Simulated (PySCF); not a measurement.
## A survey of 17O NMR shifts

No relativistic terms, no solvent model, averaged over atoms made equivalent by symmetry, fast rotation or ring inversion, single conformer. PBE0/pcSseg-1 with gauge-including orbitals; geometry from GFN2-xTB; PySCF.

Shieldings were converted by a linear fit to measured shifts: 17O: δ = 266.70 − 0.911σ (rms 10.7 ppm, 155 shifts, 12.2 ppm with the 3 outliers that the fit left out vs liquid water, solution or neat liquid). A few per cent of atoms miss by over 2 rms, more outside the fitted compound classes.

(1) Give the 17O shifts of `CC#C[SiH2]C=O`, `O[SiH2]C/C=C/F`.

(2) Order these by 17O shift, lowest first.
A. CCO[Si@H]([SiH2]N)N(C)C
B. CC(C)(C)C(=O)F
C. CC#C[SiH2]C=O
D. CO/C=P\c1cccs1
E. O=Cc1ccccc1S

Answers

(1) 
| compound | environment | δ (ppm) |
| --- | --- | --- |
| CC#C[SiH2]C=O | carbonyl oxygen | 815.5 |
| O[SiH2]C/C=C/F | oxygen bonded to Si, H | -32.0 |

(2) A (-10.9 ppm, oxygen bonded to C, Si), D (101.1 ppm, ether oxygen), B (369.5 ppm, carbonyl oxygen), E (508.7 ppm, aldehyde oxygen), C (815.5 ppm, carbonyl oxygen).

Cost: 7 timed runs behind this (PBE0/pcSseg-1 NMR shielding; inputs of 12 to 25 atoms) took 11 to 74 s of wall time each (median 33 s), on one thread of various Arm Neoverse processors (where recorded). Some hosts were shared, so the times are rough.
